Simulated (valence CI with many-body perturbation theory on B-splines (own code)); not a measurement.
Cf XCII: electric-dipole lines

Level of theory: configuration interaction combined with many-body perturbation theory (CI+MBPT): five valence electrons over a frozen Dirac-Fock core [He], radial functions for each j: 11 s, 11 p, 10 d, 8 f, 5 g, 2 h, with the one-electron correlation potential Σ1, the two-electron term Σ2, the three-electron term Σ3, Breit, model QED; selected CI, second order for the rest, scaled by the run's own slope (own B-spline code, finite nucleus).

The last digits are not significant, and no measured levels were compared; by estimate large intervals hold to a few tenths of a per cent, small ones and those within an open d or f shell to about a per cent. Among the levels kept, up to 7700 cm⁻¹ of a level comes from second order outside the variational space, and about a tenth of that is noise between levels of different J, which matters for small intervals.

Lines 201 to 250 of 600 in falling wavelength, among levels below 225000 × 10³ cm⁻¹, chosen from the strongest by gf and those to the six lowest levels. Wavelengths and rates use the calculated energies. Electric multipoles are in the length gauge, E1 and E2 with the static RPA response of the core. Weak lines are less certain than strong ones. Lines between different terms over intervals too small for the method are left out, as are lines whose strength nearly cancels. The highest levels of a list are the least certain.

Levels are named by their leading jj configuration (3d3/2^4 stands for four electrons in 3d with j = 3/2), which in mixed levels can hold well under half, so a name can repeat and another be missing. Letters in brackets count levels of one name in rising energy.

| λ vac (Å) | Upper | Lower | A (s⁻¹) | S (a.u.) |
| --- | --- | --- | --- | --- |
| 3.560 | (2s^2 2p1/2^2 5p3/2) J=3/2 | (2s^2 2p1/2^2 4s) J=1/2 | 1.97e+13 | 1.76e-03 |
| 3.082 | (2s^2 2p1/2^2 6s) J=1/2 | (2s^2 2p1/2^2 4p3/2) J=3/2 | 4.24e+13 | 1.22e-03 |
| 3.081 | (2s^2 2p1/2^2 6p3/2) J=3/2 | (2s^2 2p1/2^2 4d5/2) J=5/2 | 1.01e+13 | 5.82e-04 |
| 3.072 | (2s^2 2p1/2^2 6g9/2) J=9/2 | (2s^2 2p1/2^2 4f7/2) J=7/2 | 9.76e+13 | 1.40e-02 |
| 3.069 | (2s^2 2p1/2^2 6g7/2) J=7/2 | (2s 2p1/2^2 2p3/2 3d3/2) J=5/2 [b] | 1.73e+13 | 1.97e-03 |
| 3.031 | (2s^2 2p1/2^2 6f5/2) J=5/2 | (2s^2 2p1/2^2 4d5/2) J=5/2 | 6.12e+12 | 5.04e-04 |
| 3.020 | (2s^2 2p1/2^2 6g7/2) J=7/2 | (2s^2 2p1/2^2 4f5/2) J=5/2 | 8.09e+13 | 8.81e-03 |
| 3.015 | (2s^2 2p1/2^2 6f7/2) J=7/2 | (2s^2 2p1/2^2 4d5/2) J=5/2 | 9.37e+13 | 1.01e-02 |
| 2.923 | (2s^2 2p1/2^2 6f5/2) J=5/2 | (2s^2 2p1/2 2p3/2 3d5/2) J=3/2 [b] | 3.30e+13 | 2.44e-03 |
| 2.921 | (2s^2 2p1/2^2 6d3/2) J=3/2 | (2s^2 2p1/2^2 4p3/2) J=3/2 | 1.10e+13 | 5.42e-04 |
| 2.913 | (2s^2 2p1/2^2 6f5/2) J=5/2 | (2s^2 2p1/2^2 4d3/2) J=3/2 | 5.86e+13 | 4.29e-03 |
| 2.888 | (2s^2 2p1/2^2 6d5/2) J=5/2 | (2s^2 2p1/2^2 4p3/2) J=3/2 | 6.12e+13 | 4.37e-03 |
| 2.596 | (2s^2 2p1/2^2 6p1/2) J=1/2 | (2s^2 2p1/2^2 4s) J=1/2 | 4.18e+13 | 7.23e-04 |
| 2.562 | (2s^2 2p3/2^3) J=3/2 | (2s 2p1/2^2 2p3/2^2) J=1/2 | 2.77e+11 | 9.18e-06 |
| 2.524 | (2s^2 2p1/2^2 6d3/2) J=3/2 | (2s^2 2p1/2^2 4p1/2) J=1/2 | 4.06e+13 | 1.29e-03 |
| 2.496 | (2s^2 2p1/2^2 6p3/2) J=3/2 | (2s^2 2p1/2^2 4s) J=1/2 | 1.57e+13 | 4.83e-04 |
| 2.479 | (2s^2 2p3/2^3) J=3/2 | (2s 2p1/2^2 2p3/2^2) J=5/2 | 3.13e+11 | 9.41e-06 |
| 2.407 | (2s^2 2p1/2 2p3/2 4p1/2) J=3/2 [b] | (2s^2 2p1/2 2p3/2 3d3/2) J=1/2 [b] | 1.91e+13 | 5.25e-04 |
| 2.406 | (2s^2 2p1/2 2p3/2 4p1/2) J=5/2 | (2s^2 2p1/2 2p3/2 3d3/2) J=5/2 [b] | 1.52e+13 | 6.27e-04 |
| 2.404 | (2s^2 2p1/2 2p3/2 4p1/2) J=1/2 | (2s^2 2p1/2 2p3/2 3d3/2) J=1/2 [a] | 4.25e+13 | 5.83e-04 |
| 2.402 | (2s^2 2p1/2 2p3/2 4s) J=1/2 | (2s^2 2p1/2 2p3/2 3p3/2) J=1/2 [b] | 3.23e+13 | 4.42e-04 |
| 2.400 | (2s^2 2p1/2^2 4p1/2) J=1/2 | (2s^2 2p1/2^2 3d3/2) J=3/2 | 9.86e+13 | 1.35e-03 |
| 2.400 | (2s^2 2p1/2 2p3/2 4p1/2) J=3/2 [b] | (2s^2 2p1/2 2p3/2 3d3/2) J=3/2 [b] | 3.31e+13 | 9.03e-04 |
| 2.398 | (2s^2 2p1/2 2p3/2 4p1/2) J=1/2 | (2s^2 2p1/2 2p3/2 3d3/2) J=3/2 [a] | 5.45e+13 | 7.42e-04 |
| 2.397 | (2s^2 2p1/2 2p3/2 4p1/2) J=5/2 | (2s^2 2p1/2 2p3/2 3d3/2) J=7/2 | 6.54e+13 | 2.67e-03 |
| 2.397 | (2s^2 2p1/2 2p3/2 4p1/2) J=3/2 [b] | (2s^2 2p1/2 2p3/2 3d3/2) J=5/2 [b] | 4.00e+13 | 1.09e-03 |
| 2.396 | (2s^2 2p1/2 2p3/2 4p1/2) J=3/2 [a] | (2s^2 2p1/2 2p3/2 3d3/2) J=3/2 [a] | 1.98e+13 | 5.37e-04 |
| 2.395 | (2s^2 2p1/2 2p3/2 4s) J=3/2 [b] | (2s^2 2p1/2 2p3/2 3p3/2) J=1/2 [b] | 4.65e+13 | 1.26e-03 |
| 2.395 | (2s^2 2p1/2 2p3/2 4p1/2) J=3/2 [a] | (2s^2 2p1/2 2p3/2 3d3/2) J=5/2 [a] | 5.63e+13 | 1.53e-03 |
| 2.390 | (2s^2 2p1/2 2p3/2 4p1/2) J=5/2 | (2s^2 2p1/2 2p3/2 3d3/2) J=5/2 [a] | 1.13e+13 | 4.57e-04 |
| 2.383 | (2s^2 2p1/2 2p3/2 4s) J=3/2 [a] | (2s^2 2p1/2 2p3/2 3p3/2) J=3/2 [b] | 4.46e+13 | 1.19e-03 |
| 2.381 | (2s^2 2p1/2 2p3/2 4s) J=1/2 | (2s^2 2p1/2 2p3/2 3p3/2) J=3/2 [b] | 8.76e+13 | 1.17e-03 |
| 2.379 | (2s^2 2p1/2 2p3/2 4s) J=5/2 | (2s^2 2p1/2 2p3/2 3p3/2) J=5/2 [b] | 6.78e+13 | 2.71e-03 |
| 2.378 | (2s^2 2p1/2 2p3/2 4s) J=3/2 [b] | (2s^2 2p1/2 2p3/2 3p3/2) J=5/2 [b] | 9.70e+13 | 2.57e-03 |
| 2.374 | (2s^2 2p1/2 2p3/2 4s) J=3/2 [b] | (2s^2 2p1/2 2p3/2 3p3/2) J=3/2 [b] | 3.67e+13 | 9.69e-04 |
| 2.373 | (2s^2 2p1/2^2 4s) J=1/2 | (2s^2 2p1/2^2 3p3/2) J=3/2 | 2.72e+14 | 3.58e-03 |
| 2.365 | (2s^2 2p1/2 2p3/2 4s) J=3/2 [a] | (2s^2 2p1/2 2p3/2 3p3/2) J=3/2 [a] | 1.65e+13 | 4.31e-04 |
| 2.363 | (2s^2 2p1/2 2p3/2 4s) J=1/2 | (2s^2 2p1/2 2p3/2 3p3/2) J=3/2 [a] | 6.38e+13 | 8.31e-04 |
| 2.361 | (2s^2 2p1/2 2p3/2 4s) J=3/2 [a] | (2s^2 2p1/2 2p3/2 3p3/2) J=5/2 [a] | 1.95e+14 | 5.07e-03 |
| 2.361 | (2s^2 2p1/2 2p3/2 4s) J=1/2 | (2s^2 2p1/2 2p3/2 3p3/2) J=1/2 [a] | 8.41e+13 | 1.09e-03 |
| 2.359 | (2s^2 2p1/2 2p3/2 4s) J=5/2 | (2s^2 2p1/2 2p3/2 3p3/2) J=7/2 | 1.81e+14 | 7.04e-03 |
| 2.358 | (2s^2 2p1/2 2p3/2 4s) J=5/2 | (2s^2 2p1/2 2p3/2 3p3/2) J=3/2 [a] | 9.78e+12 | 3.80e-04 |
| 2.356 | (2s^2 2p1/2 2p3/2 4s) J=3/2 [b] | (2s^2 2p1/2 2p3/2 3p3/2) J=3/2 [a] | 7.00e+13 | 1.81e-03 |
| 2.354 | (2s^2 2p1/2 2p3/2 4s) J=3/2 [b] | (2s^2 2p1/2 2p3/2 3p3/2) J=1/2 [a] | 1.68e+13 | 4.32e-04 |
| 2.270 | (2s^2 2p1/2^2 4p3/2) J=3/2 | (2s^2 2p1/2^2 3d5/2) J=5/2 | 4.27e+13 | 9.87e-04 |
| 2.184 | (2s^2 2p1/2^2 4f5/2) J=5/2 | (2s^2 2p1/2^2 3d5/2) J=5/2 | 5.00e+13 | 1.54e-03 |
| 2.159 | (2s 2p1/2^2 2p3/2 3d3/2) J=5/2 [b] | (2s^2 2p1/2^2 3d5/2) J=5/2 | 1.03e+13 | 3.06e-04 |
| 2.153 | (2s^2 2p1/2^2 4f7/2) J=7/2 | (2s^2 2p1/2^2 3d5/2) J=5/2 | 9.19e+14 | 3.62e-02 |
| 2.093 | (2s 2p1/2 2p3/2^3) J=3/2 [a] | (2s^2 2p1/2 2p3/2^2) J=1/2 | 1.38e+12 | 2.50e-05 |
| 2.090 | (2s 2p1/2 2p3/2^2 3s) J=5/2 [a] | (2s^2 2p1/2 2p3/2 3s) J=3/2 [a] | 5.96e+13 | 1.61e-03 |

Run time: the calculation behind this needed 2.4 min (wall time) on one thread of Arm Neoverse V1. The host was shared with other jobs, which can slow a run.
